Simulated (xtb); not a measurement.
xtb input (GFN2-xTB):

```bash
xtb mol.xyz --gfn 2 --sp --chrg -1 --uhf 0
```
mol.xyz:
```
5

N      0.17179256     0.21719815     0.17938509
H     -0.29166902    -0.45401269     0.77957238
H     -0.53335689     0.68929411    -0.37327670
H      0.78301799    -0.28839223    -0.45016018
H     -1.16053999    -1.46727622    -1.21183115
```

End of the output:

```
         :::::::::::::::::::::::::::::::::::::::::::::::::::::
         ::                     SUMMARY                     ::
         :::::::::::::::::::::::::::::::::::::::::::::::::::::
         :: total energy              -5.049254941841 Eh    ::
         :: gradient norm              0.041243260099 Eh/a0 ::
         :: HOMO-LUMO gap              9.064385609748 eV    ::
         ::.................................................::
         :: SCC energy                -5.105384846518 Eh    ::
         :: -> isotropic ES            0.187576148122 Eh    ::
         :: -> anisotropic ES         -0.004746894409 Eh    ::
         :: -> anisotropic XC          0.004798486346 Eh    ::
         :: -> dispersion             -0.007665148373 Eh    ::
         :: repulsion energy           0.056129904678 Eh    ::
         :: add. restraining           0.000000000000 Eh    ::
         :: total charge              -1.000000000000 e     ::
         :::::::::::::::::::::::::::::::::::::::::::::::::::::

           -------------------------------------------------
          |                Property Printout                |
           -------------------------------------------------

    * Orbital Energies and Occupations

         #    Occupation            Energy/Eh            Energy/eV
      -------------------------------------------------------------
         1        2.0000           -0.3985529             -10.8452
         2        2.0000           -0.3126133              -8.5066
         3        2.0000           -0.3126133              -8.5066
         4        2.0000           -0.2010279              -5.4702
         5        2.0000           -0.0740462              -2.0149 (HOMO)
         6                          0.2590638               7.0495 (LUMO)
         7                          0.4033729              10.9763
         8                          0.4033729              10.9763
      -------------------------------------------------------------
                  HL-Gap            0.3331100 Eh            9.0644 eV
             Fermi-level            0.0925088 Eh            2.5173 eV

     #   Z          covCN         q      C6AA      α(0)
     1   7 N        2.580    -0.426    31.113     8.284
     2   1 H        0.860     0.138     1.487     1.910
     3   1 H        0.860     0.138     1.487     1.910
     4   1 H        0.860     0.138     1.487     1.910
     5   1 H        0.000    -0.988  3074.319   101.384

 Mol. C6AA /au·bohr⁶  :       4159.249444
 Mol. C8AA /au·bohr⁸  :      53300.929434
 Mol. α(0) /au        :        115.398403

Wiberg/Mayer (AO) data.
largest (>0.10) Wiberg bond orders for each atom

 ---------------------------------------------------------------------------
Note: The following floating-point exceptions are signalling: IEEE_DENORMAL
normal termination of xtb
     #   Z sym  total        # sym  WBO       # sym  WBO       # sym  WBO
 ---------------------------------------------------------------------------
     1   7 N    2.937 --     3 H    0.975     2 H    0.975     4 H    0.975
     2   1 H    0.981 --     1 N    0.975
     3   1 H    0.981 --     1 N    0.975
     4   1 H    0.981 --     1 N    0.975
     5   1 H    0.024
 ---------------------------------------------------------------------------

Topologies differ in total number of bonds
Writing topology from bond orders to xtbtopo.mol

molecular dipole:
                 x           y           z       tot (Debye)
 q only:        2.017       2.550       2.106
   full:        1.813       2.293       1.893       8.852
molecular quadrupole (traceless):
                xx          xy          yy          xz          yz          zz
 q only:        1.714      -9.436      -2.753      -7.793      -9.853       1.039
  q+dip:        1.810      -9.966      -2.908      -8.231     -10.407       1.098
   full:        1.826     -10.058      -2.934      -8.307     -10.502       1.108

           -------------------------------------------------
          | TOTAL ENERGY               -5.049254941841 Eh   |
          | GRADIENT NORM               0.041243260099 Eh/α |
          | HOMO-LUMO GAP               9.064385609748 eV   |
           -------------------------------------------------

------------------------------------------------------------------------
------------------------------------------------------------------------
 total:
 SCF:
```

This state (charge -1, singlet) is run at the relaxed geometry of the species with charge 0 and multiplicity 2.
